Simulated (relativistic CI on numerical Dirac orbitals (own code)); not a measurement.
Computed by Dirac-Coulomb-Breit CI, orbitals from a KLI potential per configuration, QED by a radiative potential, unscaled Slater integrals (own radial code, finite nucleus).

CI space (outside the closed core [Ar]): 3d10 4s, 3d10 4p, 3d10 4d, 3d10 4f, 3d10 5s, 3d10 5p, 3d10 5d, 3d10 5f, 3d10 5g, 3d10 6s, 3d9 4s2, 3d10 6p, 3d10 6d, 3d10 6f, 3d9 4s 4p, 3d10 7s, 3d9 4s 4d, 3d10 8s, 3d9 4s 4f, 3d9 4s 5s, 3d9 4s 5p, 3d9 4s 5d, 3d9 4s 5f. Double excitations out of closed p, d and f shells are left out; levels of such configurations are missing from the list, as are those of other unlisted configurations, and high levels can miss mixing partners.

At this charge energies of transitions that change n are usually good to better than 1 %, and those within a shell (Δn = 0) to a few per cent.

Outline of the computed level scheme of Ac LXI. Lowest level of each configuration: 3d10 4s 2S_1/2 at 0.00 eV; 3d10 4p 2P°_1/2 at 137.53 eV; 3d10 4d 2D_3/2 at 609.40 eV; 3d10 4f 2F°_5/2 at 877.38 eV; 3d10 5s 2S_1/2 at 1658.60 eV; 3d10 5p 2P°_1/2 at 1726.14 eV; 3d10 5d 2D_3/2 at 1951.75 eV; 3d10 5f 2F°_5/2 at 2074.05 eV; 3d10 5g 2G_7/2 at 2134.71 eV.

Some strong electric-dipole decays among the lowest 16 levels: 3d10 5g 2G_9/2 → 3d10 4f 2F°_7/2 (6.5e+13 s⁻¹); 3d10 5g 2G_7/2 → 3d10 4f 2F°_5/2 (6.4e+13 s⁻¹); 3d10 5f 2F°_7/2 → 3d10 4d 2D_5/2 (3.7e+13 s⁻¹); 3d10 5f 2F°_5/2 → 3d10 4d 2D_3/2 (3.4e+13 s⁻¹); 3d10 5s 2S_1/2 → 3d10 4p 2P°_3/2 (2.2e+13 s⁻¹); 3d10 5d 2D_5/2 → 3d10 4p 2P°_3/2 (1.8e+13 s⁻¹); 3d10 5p 2P°_1/2 → 3d10 4s 2S_1/2 (1.5e+13 s⁻¹); 3d10 5p 2P°_1/2 → 3d10 4d 2D_3/2 (1.2e+13 s⁻¹).

LS names give the leading component of a level, which can be under half, so a name can repeat, a term be missing and a line seem to break the LS rules.

The run behind this took 1.2 s on one thread of Intel Xeon Platinum 8559C (Emerald Rapids). The host was shared with other jobs, which can slow a run.
